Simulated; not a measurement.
System: C2H8N2, charge 0, singlet. C2H8N2 (SMILES C(CN)N).
B3LYP-D3(BJ)/def2-TZVP minimum from the program, in the anti N-C-C-N conformer. The gas prefers gauche conformers with an internal hydrogen bond, so the computed values lie somewhat too high for the measured gas, which matters for the smallest errors:
```xyz
12

N      1.8004     0.4329    -0.2539
C      0.5735     0.1334     0.4836
C     -0.5515    -0.2148    -0.4799
N     -1.7787    -0.5130     0.2575
H      2.5813     0.5552     0.3786
H      1.7040     1.2957    -0.7773
H      0.2389     0.9548     1.1379
H      0.7571    -0.7273     1.1290
H     -0.2619    -1.1016    -1.0463
H     -0.6612     0.6050    -1.2084
H     -2.5003    -0.8544    -0.3651
H     -2.1418     0.3214     0.7042
```

Property: enthalpy of formation at 298 K (by atomisation, with harmonic B3LYP-D3(BJ) thermal terms and the atoms' measured values of the G2/97 table; no spin-orbit terms), in kcal/mol. Radicals and triplets start from unrestricted determinants; spin-orbit coupling is neglected. CBS(X,Y): correlation extrapolated as X^-3, Hartree-Fock from the larger set. A bracket is a step between two methods taken in the basis named. Functionals run without relativity, which enters their misses. Double hybrids freeze cores in their MP2 part. 'core' is core correlation in cc-pwCVTZ, 'X2C' scalar relativity in cc-pVTZ-DK, both at CCSD(T). For partners of very few electrons the exact lower level stands in for a higher one.

Measured: -4.3 kcal/mol, -18.0 kJ/mol (CRC Handbook, as tabulated in the package chemicals); atomic spin-orbit terms, which the calculations lack, would raise the computed values.

How far off this value is PBE/def2-TZVPD, in which direction, and which of these levels come nearer: r2SCAN/def2-TZVPD, B3LYP/def2-TZVPD, PBE0/def2-TZVPD, B2PLYP/def2-TZVPD, CCSD(T)/CBS(cc-pVTZ,cc-pVQZ) + core + X2C?

PBE gives -22.1 kcal/mol, 17.8 kcal/mol below it. Errors of the others: r2SCAN/def2-TZVPD 8.9; B3LYP/def2-TZVPD 3.7; PBE0/def2-TZVPD 1.9; B2PLYP/def2-TZVPD 14.9; CCSD(T)/CBS(cc-pVTZ,cc-pVQZ) + core + X2C 0.6 kcal/mol. Nearer than PBE: r2SCAN/def2-TZVPD, B3LYP/def2-TZVPD, PBE0/def2-TZVPD, B2PLYP/def2-TZVPD, CCSD(T)/CBS(cc-pVTZ,cc-pVQZ) + core + X2C.
